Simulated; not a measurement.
Values are calculated unless marked as measured or tabulated.
Db IV, 102 electrons, occupied as [Rn] 5f14 6d2 (the NIST ground configuration). Code: a radial shooting solver on a logarithmic mesh with Libxc functionals. Model: Dirac Kohn-Sham, BLYP, spin-unpolarised, spherical densities, finite nucleus; open shells are shared between the two j in proportion to 2j + 1; Fermi nuclear charge, rms radius 5.96 fm (estimated from 0.836 A^(1/3) + 0.57 fm).

Radial electron density D(r) = 4 pi r^2 rho(r):

r (bohr),D(r) (e/bohr)
0.002182,105.8
0.002957,133.2
0.004008,158.5
0.005475,175.6
0.007421,177.9
0.01006,166.3
0.01363,153.6
0.01847,159.6
0.02503,188.9
0.03393,209.8
0.04598,191.0
0.06232,172.5
0.08446,201.1
0.1145,198.2
0.1551,145.2
0.2102,155.2
0.2849,139.0
0.3862,72.28
0.5233,61.03
0.715,49.82
0.969,28.71
1.313,14.88
1.78,5.815
2.412,1.583
3.269,0.3157
4.43,0.03639
6.004,0.001440

D(r) has 5 maxima, at r = 0.00663, 0.0342, 0.0983, 0.235, 0.536 bohr, and minima at 0.0149, 0.0604, 0.171, 0.475 bohr, inside which lie 2.17, 10.68, 30.41, 63.76 electrons.

Run time: the calculation behind this took 0.23 s (wall time) on one thread (processor not recorded).
